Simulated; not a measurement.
Values are calculated unless marked as measured or tabulated.
All-electron atom: Pu3+ in [Rn] 5f3 6d2 (not the ground configuration).

Code: a radial shooting solver on a logarithmic mesh with Libxc functionals. Model: scalar-relativistic Kohn-Sham, LDA (Slater exchange, VWN5 correlation), spin-unpolarised, spherical densities, finite nucleus; Fermi nuclear charge, rms radius 5.8948 fm.

Energy parts (eV):
total: -803623.15
kinetic: 952055.44
electron-nucleus: -2037803.33
Hartree: 295042.46
exchange-correlation: -12917.72

Orbitals (lengths in bohr, moments of r in powers of bohr; r(max) is where P^2 peaks; r(90%) holds 90 % of the orbital's charge):
orbital,occ.,eigenvalue (eV),<r^4>,<r^2>,r(max),r(90%)
1s,2,-122123.4,1.751e-07,0.0002467,0.007824,0.0246
2s,2,-23057.83,0.00002372,0.003674,0.04676,0.0868
2p,6,-19040.13,0.00002201,0.003318,0.04017,0.0851
3s,2,-5891.223,0.0008354,0.02353,0.1325,0.211
3p,6,-4781.242,0.001010,0.02542,0.1358,0.221
3d,10,-3844.709,0.0007817,0.02119,0.1110,0.208
4s,2,-1547.249,0.01670,0.1081,0.2946,0.443
4p,6,-1184.643,0.02341,0.1268,0.3159,0.482
4d,10,-829.3627,0.02919,0.1379,0.3187,0.512
4f,14,-456.6614,0.03236,0.1353,0.2752,0.526
5s,2,-376.0747,0.2896,0.4552,0.6079,0.900
5p,6,-261.8987,0.4766,0.5789,0.6761,1.02
5d,10,-144.1266,0.9358,0.7909,0.7602,1.21
5f,3,-36.5644,5.518,1.720,0.9569,1.88
6s,2,-82.3830,6.156,2.087,1.269,1.93
6p,6,-53.1594,13.57,3.062,1.501,2.36
6d,2,-25.9458,55.75,6.054,2.011,3.38
6f,0,-9.9430,797.5,22.95,3.962,6.60
7s,0,-24.6423,144.1,10.20,2.825,4.26
7p,0,-17.7348,328.6,15.38,3.484,5.23
7d,0,-10.7320,1271,30.12,4.927,7.35

The highest occupied level is 6d at -25.946 eV. Summed over all electrons, <r^2> = 56.80 bohr^2, which gives a Langevin (diamagnetic) susceptibility term of -45 x 10^-6 cm^3/mol. The electron density at the nucleus is 7.99e+06 e/bohr^3 (large components only).

Cost: the run behind this took 0.25 s on one thread (processor not recorded).
